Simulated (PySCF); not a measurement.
**`[BH3-][P+]1(C(=C)C)CC1`, C$_{5}$H$_{12}$BP**

Geometry (Å), atoms numbered from 1 in this order:
```xyz
19

B    -1.1638    1.9823    0.8999
P    -0.5579    0.3177    0.0786
C     1.1458   -0.0951   -0.4550
C     1.4682   -0.1878   -1.7363
C     2.1216   -0.1997    0.6732
C    -1.6469   -0.8020   -0.8593
C    -1.2785   -1.2957    0.5347
H    -0.5348    2.0813    1.9034
H    -2.3216    1.7626    1.0656
H    -0.9306    2.8318    0.1039
H     2.4785   -0.3923   -2.0547
H     0.7368   -0.0638   -2.5180
H     2.1467    0.7437    1.2195
H     1.8096   -0.9745    1.3741
H     3.1219   -0.4280    0.3116
H    -2.6660   -0.4699   -1.0057
H    -1.2454   -1.3513   -1.6993
H    -2.0612   -1.2885    1.2816
H    -0.6322   -2.1613    0.5929
```

Method: GIAO wB97X-D/pcSseg-1 magnetisability, rotational g tensor and spin-rotation constants, non-relativistic, gas phase (PySCF 2.14.0). Geometry: GFN2-xTB.

Question: Give the nuclear spin-rotation constants along the inertial axes (H = +C I·J) beside the isotropic shieldings.

Answer: Rotational constants 2.7541, 1.7613, 1.4709 GHz. A star marks the isotopologue with that one atom substituted, in its own axes.
| atom | isotope | Caa (kHz) | Cbb (kHz) | Ccc (kHz) | mean (kHz) | σ (ppm) |
| --- | --- | --- | --- | --- | --- | --- |
| B1 | 11B | 0.262 | 0.208 | 0.179 | 0.216 | 147.5 |
| P2 | 31P | 1.335 | 2.584 | 2.398 | 2.106 | 476.6 |
| H8 | 1H | -0.231 | -0.058 | -0.076 | -0.121 | 30.3 |
| H9 | 1H | 0.006 | -0.157 | -0.156 | -0.102 | 31.6 |
| H10 | 1H | -0.242 | -0.152 | 0.005 | -0.130 | 30.5 |
| H11 | 1H | 0.257 | -0.196 | -0.157 | -0.032 | 25.9 |
| H12 | 1H | -0.145 | -0.125 | -0.007 | -0.092 | 26.1 |
| H13 | 1H | -0.293 | 0.055 | -0.159 | -0.132 | 29.4 |
| H14 | 1H | -0.277 | -0.185 | 0.019 | -0.147 | 29.8 |
| H15 | 1H | 0.085 | -0.196 | -0.165 | -0.092 | 29.8 |
| H16 | 1H | -0.028 | -0.189 | -0.138 | -0.118 | 30.6 |
| H17 | 1H | -0.206 | -0.049 | -0.156 | -0.137 | 30.4 |
| H18 | 1H | -0.078 | -0.194 | -0.109 | -0.127 | 30.7 |
| H19 | 1H | -0.187 | -0.157 | -0.087 | -0.144 | 30.9 |
| C3 | 13C* | 1.351 | 0.388 | 0.484 | 0.741 | 34.3 |
| C4 | 13C* | 1.225 | 0.384 | 0.412 | 0.674 | 54.1 |
| C5 | 13C* | 0.411 | 0.278 | 0.215 | 0.301 | 161.8 |
| C6 | 13C* | 0.243 | 0.251 | 0.241 | 0.245 | 174.8 |

For the geometry as given, no vibrational averaging.

Question: How do the rotational constants and the g tensor change when H8, H9, H10, H11, H12, H13, H14, H15, H16, H17, H18, H19 are replaced by deuterium?

Answer: Constants 2.1664, 1.4364, 1.2046 GHz; g -0.0064, -0.0029, -0.0077, against -0.0086, -0.0031, -0.0096 before.

Timing: the PySCF run behind this (19 atoms in its input) took 53 s of wall time on one thread of Intel Xeon Platinum 8375C, with a peak memory of 0.88 GiB. The host was shared with other jobs, which can slow a run.
